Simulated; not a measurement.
Results of a calculation; reference values are marked as such.
Problem. The rutherfordium ion Rf0.7+, 103.3 electrons, occupied as [Rn] 5f14 6d(up 1.3, down 0) 7s2 (fractional occupations, a model configuration). Level of theory: scalar-relativistic Kohn-Sham, PBE, spin-polarised, spherical densities, finite nucleus; Fermi nuclear charge, rms radius 5.95 fm (estimated from 0.836 A^(1/3) + 0.57 fm) (a radial shooting solver on a logarithmic mesh with Libxc functionals). Some entries of the table are withheld. Estimate them.

orbital,occ.,eigenvalue (eV),<r^2> (bohr^2)
1s down,1,-157650.9,0.0001812
1s up,1,-157650.9,0.0001812
2s up,1,-30984.72,0.002660
2s down,1,-30984.70,0.002660
2p up,3,-24417.64,0.002577
2p down,3,-24417.62,0.002577
3s up,1,-8123.700,0.01713
3s down,1,-8123.698,0.01713
3p up,3,-6348.917,0.01949
3p down,3,-6348.916,0.01949
3d up,5,-5094.960,0.01645
3d down,5,-5094.951,0.01645
4s up,1,-2217.769,0.07716
4s down,1,-2217.757,0.07716
4p up,3,-1641.268,0.09384
4p down,3,-1641.257,0.09384
4d up,5,-1163.279,0.1013
4d down,5,-1163.266,0.1012
4f up,7,-692.6057,0.09405
4f down,7,-692.5938,0.09405
5s up,1,-529.2293,0.3085
5s down,1,-529.1996,0.3085
5p up,3,-342.0869,0.4037
5p down,3,-342.0650,0.4037
5d up,5,-175.1154,0.5374
5d down,5,-175.0958,0.5373
6s up,1,-82.8693,1.457
6s down,1,-82.6475,1.451
6p up,3,(1),(2)
6p down,3,(3),(4)
5f up,7,-23.1665,1.071
5f down,7,-23.0415,1.060
7s up,1,-10.6273,10.68
7s down,1,-9.9383,11.00
6d up,1.3,-7.3345,(5)
6d down,0,-6.6059,(6)

Solution. 
(1) 6p up eigenvalue (eV): -39.1986
(2) 6p up <r^2> (bohr^2): 2.397
(3) 6p down eigenvalue (eV): -38.7121
(4) 6p down <r^2> (bohr^2): 2.378
(5) 6d up <r^2> (bohr^2): 7.555
(6) 6d down <r^2> (bohr^2): 7.830

The run behind this needed 0.41 s of wall time on one thread (processor not recorded).
